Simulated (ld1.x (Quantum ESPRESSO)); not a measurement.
# Ra (Z = 88): one change to a TM potential, before and after

ld1.x (Quantum ESPRESSO) 7.5 input, shortened:

```
&input
   title='Ra', zed=88., rel=1, dft='PBE', iswitch=3,
   config='[Rn] 6d0 7s1.5 7p0'
 /
 &inputp
   pseudotype=2, tm=.true., lloc=2,
   nlcc=.true., new_core_ps=.true.
 /
3
7S  1  0   1.50   0.00  3.75  3.75  0.0
6P  2  1   6.00   0.00  3.00  3.00  0.0
6D  3  2   0.00   0.00  3.95  3.95  0.0
 &test
   configts(1)='6p6 6d0 7s1.5 7p0'
 /
```

Change: wave 7s (bound): rc 3.75 bohr becomes 7s (bound): rc 2.96 bohr.

Cutoffs: the cutoffs (Ry, on a coarse ladder) from which the occupation-weighted sum of valence levels, in a spherical-Bessel basis at the reference potential, stays within 10 and 1 mRy of its value at 400 Ry; they do not see the model core or the augmentation charge, which bear on the density cutoff. Errors are all-electron minus pseudo energies relative to the spin-unpolarised reference configuration.

**Question.** Predict the effect on cutoff, ghosts and configuration errors.

**Answer.** The potential gets harder (12 Ry and 18 Ry → 15 Ry and 25 Ry); both files keep a bound ghost (s); the number of tests that count goes from 6 to 5; of the 4 tests that both files solve, the error grows in 2 and shrinks in 0 by more than 15 % and 0.3 meV (median size 29.2 → 34.4 meV). A smaller radius makes the pseudo-wave follow the all-electron one further in, where it bends more sharply, so more plane waves are needed.

| quantity | base | changed |
| --- | --- | --- |
| cutoff, loose | 12 Ry | 15 Ry |
| cutoff, tight | 18 Ry | 25 Ry |
| loose cutoff by channel (10 mRy a level) | s 6 Ry, p 6 Ry | s 8 Ry, p 6 Ry |
| bound ghosts | s | s |
| tests counted (converged, no solver errors) | 6 of 7 | 5 of 7 |
| error for 6p6 6d0 7s1 7p0, meV [ΔE 3.28 eV] | -3.0 | -11 |
| error for 6p6 6d0 7s0 7p0, meV [ΔE 13.42 eV] | -3.8 | -6.2 |
| error for 6p6 6d0 7s0 7p2, meV [ΔE 2.64 eV] | +67 | +73 |
| error for 6p6 6d0 7s0 7p1, meV [ΔE 6.34 eV] | +55 | +58 |
| s: phases at 4.28 bohr within 0.05 rad from the reference energy up to (Ry; the scan ends near 5) | n/a | n/a |
| p: phases at 4.28 bohr within 0.05 rad from the reference energy up to (Ry; the scan ends near 5) | -0.1 | -0.1 |
| d: phases at 4.28 bohr within 0.05 rad from the reference energy up to (Ry; the scan ends near 5) | 0.9 | 0.9 |

Base: Tests not counted: 6p5 6d0 7s2 7p0 (solver errors, printed error -212 eV). Changed file: Tests not counted: 6p6 6d0 7s2 7p0 (solver errors, printed error -382 eV); 6p6 6d0.5 7s1.5 7p0 (pseudo-atom not self-consistent, printed error -843 meV). A true bound ghost makes a file unfit for plane-wave use even where its test errors are small: the radial tests pick states by their node count and pass the ghost by. Where a test does run into it, the solver fails or the error is huge.

Of two timed runs behind this, the shorter needed 2 s of wall time and the longer 2.7 s, on one thread (processor not recorded).
